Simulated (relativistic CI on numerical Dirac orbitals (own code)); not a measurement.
# Sensitivity of the levels of Ac LXVII to α and to the nuclear radius

Method of calculation: Dirac-Coulomb-Breit CI, KLI orbitals optimised for each configuration, derivatives by finite differences, unscaled Slater integrals, QED left out (own radial code, finite nucleus).

CI space (outside the closed core [Ne]): 3s²3p⁶3d⁵, 3s²3p⁵3d⁶, 3s²3p⁴3d⁷, 3s3p⁶3d⁶, 3p⁶3d⁷, 3s3p⁵3d⁷, 3s²3p⁶3d⁴4s, 3s²3p⁶3d³4s². Levels of other configurations are missing.

With x = (α/α₀)² − 1 an excitation energy changes as ω = ω₀ + qx; K = 2q/ω₀ is the relative enhancement. Terms are leading LS components, so labels can repeat. The field-shift factor is F = δν/δ⟨r²⟩ for the transition from the lowest level.

Lowest level 3s²3p⁶3d⁵ ²D5/2.

| Level | ω₀ (cm⁻¹) | q (cm⁻¹) | F (GHz/fm²) |
| --- | --- | --- | --- |
| 3s²3p⁶3d⁵ ⁶S5/2 | 1243035 | 1.417e+06 | 82.1 |
| 3s²3p⁶3d⁵ ⁴G7/2 | 1355007 | 1.398e+06 | 82.3 |
| 3s²3p⁶3d⁵ ²H11/2 | 1361288 | 1.373e+06 | 83.3 |
| 3s²3p⁶3d⁵ ⁴D3/2 | 1380261 | 1.416e+06 | 81.8 |
| 3s²3p⁶3d⁵ ²G9/2 | 1428614 | 1.395e+06 | 83.5 |
| 3s²3p⁶3d⁵ ²D5/2 | 1473921 | 1.41e+06 | 83.4 |
| 3s²3p⁶3d⁵ ²F7/2 | 1516618 | 1.405e+06 | 83 |
| 3s²3p⁶3d⁵ ²S1/2 | 1530351 | 1.444e+06 | 83.5 |
| 3s²3p⁶3d⁵ ²D3/2 | 1718238 | 1.452e+06 | 88.3 |
| 3s²3p⁶3d⁵ ⁶S5/2 | 2584557 | 2.825e+06 | 163 |
| 3s²3p⁶3d⁵ ⁴G11/2 | 2674383 | 2.792e+06 | 165 |
| 3s²3p⁶3d⁵ ⁴D7/2 | 2678028 | 2.818e+06 | 163 |
| 3s²3p⁶3d⁵ ⁴G9/2 | 2697353 | 2.802e+06 | 164 |
| 3s²3p⁶3d⁵ ²I13/2 | 2720472 | 2.77e+06 | 166 |
| 3s²3p⁶3d⁵ ⁴D1/2 | 2762228 | 2.838e+06 | 164 |
| 3s²3p⁶3d⁵ ⁴P3/2 | 2769245 | 2.834e+06 | 165 |
| 3s²3p⁶3d⁵ ²F5/2 | 2777759 | 2.819e+06 | 164 |
| 3s²3p⁶3d⁵ ²H9/2 | 2827638 | 2.81e+06 | 167 |
| 3s²3p⁶3d⁵ ²G7/2 | 2854055 | 2.805e+06 | 164 |
| 3s²3p⁶3d⁵ ²D3/2 | 2878440 | 2.812e+06 | 162 |
| 3s²3p⁶3d⁵ ⁴F5/2 | 2883134 | 2.832e+06 | 167 |
| 3s²3p⁶3d⁵ ²G7/2 | 2946815 | 2.816e+06 | 167 |
| 3s²3p⁶3d⁵ ⁴P1/2 | 2950678 | 2.832e+06 | 165 |

At this charge energies of transitions that change n are usually good to better than 1 %, and those within a shell (Δn = 0) to a few per cent.

Problem. Which transition from the lowest level has the largest |K|?

Solution. 3s²3p⁶3d⁵ ⁶S5/2 at 1243035 cm⁻¹, K = 2.28.
